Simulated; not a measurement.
Vertical singlet–triplet gap (eV) of eight silicon and germanium compounds: PBE beside PBE0, computed with an electronic-structure code for isolated molecules in the bases named; differences from unrounded values. The eight are the first of their class met in an unordered collection, after screening for sound electronic states; none was chosen by its value. Functionals give these values as differences of separate SCF runs (ΔSCF), EOM-CCSD as a root; each molecule has one DFT geometry for both levels.

```
molecule                                                    basis  PBE0   PBE  difference
-----------------------------------------------------  ----------  ----  ----  ----------
Si(H)(F)(Br)(vinyl) (C2H4BrFSi), SMILES F[SiH](Br)C=C   def2-SVPD  3.98  4.15        0.17
CF₃NOSi, SMILES C(=O)=N[Si](F)(F)F                      def2-SVPD  6.76  6.68       -0.09
CH₇ClOSi₃, SMILES O[C@H]1[SiH2][Si@@H](Cl)[SiH2]1       def2-SVPD  4.19  3.94       -0.25
C2H8O2Si, SMILES [Si@@H](OC)(O)C                       def2-TZVPD  7.07  6.38       -0.68
C3H9NOSi, SMILES C/C=C/[Si@@H](N)O                      def2-SVPD  4.13  4.27        0.13
Si(Cl)2(F)(SH) (Cl2FHSSi), SMILES F[Si](S)(Cl)Cl        def2-SVPD  5.80  5.56       -0.24
C3H12N2Si, SMILES CC(C)[SiH](N)N                        def2-SVPD  5.99  5.53       -0.46
Si(H)(Me)2(NH2) (C₂H₉NSi), SMILES C[SiH](C)N            def2-SVPD  5.94  5.68       -0.26
```

PBE lies below PBE0 in 6 and above it in 2 of the eight; the mean signed difference is -0.21 and the largest -0.68 eV.
